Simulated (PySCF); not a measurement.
All values below come from TPSSh-D3(BJ)/def2-TZVP // r2SCAN-D4/def2-SVP (PySCF). Gas-phase values, no solvent. One relaxed conformer stands for a flexible species; it need not be the lowest. 

Reference species: [Zr(Cl)4] (neutral, multiplicity 1).

```yaml
LUMO: -3.18 eV
HOMO: -9.01 eV
mean_distance_from_the_central_atom_to_its_bonded_neighbours: 2.330 Å
```

Changed species: [Zr(Cl)2(OCH3)2] (2 of 4 Cl replaced by OCH3; the reference has 0 of 4 Cl replaced by OCH3).

Give the shifts of the LUMO, HOMO and mean distance from the central atom to its bonded neighbours.

the LUMO increases by 1.65 eV, to -1.53 eV; the HOMO increases by 1.20 eV, to -7.81 eV; the mean distance from the central atom to its bonded neighbours decreases by 0.190 Å, to 2.140 Å.
